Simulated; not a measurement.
Program: an electronic-structure code.

A structure relaxed at PBE0-D4/def2-TZVP, charge 0, multiplicity 1:

| atom | x (Å) | y (Å) | z (Å) |
| --- | --- | --- | --- |
| C1 | 0.853 | 0.083 | -2.040 |
| Si2 | -0.378 | 0.370 | -0.659 |
| S3 | -0.917 | -1.622 | 0.279 |
| Al4 | -0.073 | 0.415 | 1.704 |
| O5 | -1.311 | 1.127 | 2.632 |
| H6 | 1.791 | -0.318 | -1.652 |
| H7 | 0.453 | -0.607 | -2.786 |
| H8 | 1.074 | 1.034 | -2.533 |
| H9 | -1.701 | 0.756 | -1.226 |
| H10 | 0.356 | -2.049 | 0.363 |
| H11 | 1.261 | -0.158 | 2.346 |
| H12 | -1.409 | 0.968 | 3.569 |

Q: Give its formula and SMILES.

A: CH7AlOSSi, `C[SiH](S)[AlH][OH]`.

Q: Summarise the bond lengths by kind.

A: 1 × C–Si 1.872 Å; 3 × C–H 1.092 to 1.094 Å; 1 × S–Si 2.267 Å; 1 × Al–Si 2.383 Å; 1 × H–Si 1.490 Å; 1 × H–S 1.345 Å; 1 × Al–O 1.703 Å; 1 × Al–H 1.587 Å; 1 × H–O 0.955 Å.

Wall-clock time of a run on this molecule (12 atoms): PBE0-D4/def2-TZVP relaxation, 50 s. It ran on 4 threads of Arm Neoverse V2. The host was shared, so the time is rough. The program was a development build.
